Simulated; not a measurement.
Reactions of `FB(Cl)O[SiH3]`.

Gas-phase electronic energies from the program, PBE0-D4/def2-TZVP geometries. CBS: MP2 limit from def2 TZ/QZ plus the TZ coupled-cluster correction, frozen cores. This one scheme is used for every species. Functionals use def2-TZVPP. def2 core potentials past Kr. For Ga, Mg, Zr outer-core shells are correlated without core-valence functions, which leaves a few kJ/mol of doubt a bond. Scalar relativity is left out up to krypton. One conformer a species, not always the lowest. Close contacts that the SMILES don't draw, and that count in the energies: Cl···Al 2.46 Å in `C[SiH2][AlH][CH2]Cl`.

```tsv
reaction	ωB97X-V (kcal/mol)	CCSD(T)/CBS(def2) (kcal/mol)
`FB(Cl)O[SiH3]` + `[CH3][Zr]([F])([F])[F]` → `CB(Cl)O[SiH3]` + `[F][Zr]([F])([F])[F]`	-24.4	-22.8
`FB(Cl)O[SiH3]` + `[CH3][Mg-]1[O]C(C(F)(F)F)=CC(C(F)(F)F)=[O+]1` → `F[B-]1(Cl)OC(C(F)(F)F)=CC(C(F)(F)F)=[O+]1` + `[CH3][Mg][O][SiH3]`	25.0	24.8
`FB(Cl)O[SiH3]` + `CC(=N)N` → `CB(F)O[SiH3]` + `N=C(N)Cl`	18.2	18.7
`FB(Cl)O[SiH3]` + `COB(S)OC` → `COB(S)O[SiH3]` + `COB(F)Cl`	-0.7	-0.8
`FB(Cl)O[SiH3]` + `CCl` → `FB(Cl)CCl` + `O[SiH3]`	32.1	31.8
`FB(Cl)O[SiH3]` + `[NH2][Ga]([NH2])[SH]` → `NB(Cl)O[SiH3]` + `[NH2][Ga]([F])[SH]`	-7.2	-5.5
`FB(Cl)O[SiH3]` + `C[SiH2][AlH][CH2]Cl` → `FB(Cl)CCl` + `C[SiH2][AlH][O][SiH3]`	-4.6	-4.7
`FB(Cl)O[SiH3]` + HCl → `FB(Cl)Cl` + `O[SiH3]`	13.3	13.7
`FB(Cl)O[SiH3]` + H₂S → `FB(S)O[SiH3]` + HCl	4.4	4.0
`FB(Cl)O[SiH3]` + `N=C=O` → `O=C=NB(F)Cl` + `O[SiH3]`	8.2	8.2
```

Largest T1 diagnostic: 0.018, for `N=C=O`.

Wall times of runs on species here (2 to 19 atoms): PBE0-D4/def2-TZVPP single point (27 runs), 0.2 to 8.1 s each on 2 to 11 threads, plus one NVIDIA H100 GPU for 4 of the runs; PBE0-D4/def2-TZVP vibrational analysis (21 runs), 1.5 s to 3.7 min each on 2 to 4 threads. They ran on various AMD EPYC, Arm Neoverse and Intel Xeon processors (where recorded). Some hosts and some GPUs were shared, so the times are rough. The program was a development build.
